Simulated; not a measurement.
Candidate structures and what became of them. F2H4OSi2, drawn as O[Si@@H](F)[SiH2]F. Multiplicity 1 throughout.

Start A:

```xyz
9

O     -1.2730     1.3927    -0.7542
Si    -0.5509     0.4718     0.5011
F     -1.7525    -0.3256     1.3748
Si     0.8440    -1.0320    -0.3835
F      1.5506    -1.9356     0.8523
H     -1.0035     2.3269    -0.5658
H      0.1972     1.3642     1.3993
H      0.0955    -1.9257    -1.2797
H      1.8926    -0.3367    -1.1444
```
Charge 0, spin multiplicity 1.

The numbers are results of PBE0/def2-TZVP, restricted as run, not measurements.

|  | start | first stationary point | final structure | point group; torsions F3-Si2-Si4-F5, H6-O1-Si2-Si4 (°) | ΔE (kcal/mol) |
|---|---|---|---|---|---|
| A | torsions set: F3-Si2-Si4-F5 = -60 deg, H6-O1-Si2-Si4 = -120 deg | minimum | same bonds | C1; -62, -169 | 0.0 |
| B | torsions set: F3-Si2-Si4-F5 = -60 deg, H6-O1-Si2-Si4 = 0 deg | minimum | same bonds | C1; -52, 54 | 0.5 |
| C | torsions set: F3-Si2-Si4-F5 = 120 deg, H6-O1-Si2-Si4 = 60 deg | minimum | same bonds | C1; 86, 43 | 0.0 |
| D | torsions set: F3-Si2-Si4-F5 = 60 deg, H6-O1-Si2-Si4 = -120 deg | minimum | same bonds | C1; 62, -172 | 0.5 |
| E | force-field geometry of the drawing | minimum | same bonds | C1; -172, -165 | 0.1 |
| F | torsions set: F3-Si2-Si4-F5 = 180 deg, H6-O1-Si2-Si4 = 60 deg | minimum | same bonds | C1; -178, 46 | 0.2 |

ΔE is the electronic energy of the final structure above the lowest one found. Bonds are judged by distance (1.2 times the sum of covalent radii, 1.32 for bridging hydrogen, 1.5 where pieces are held stiffly; atoms across a flat four-ring of two O, N, S or halogen bridges, and doubly bridged s-block atoms, are not joined). These are local relaxations, not a global search.
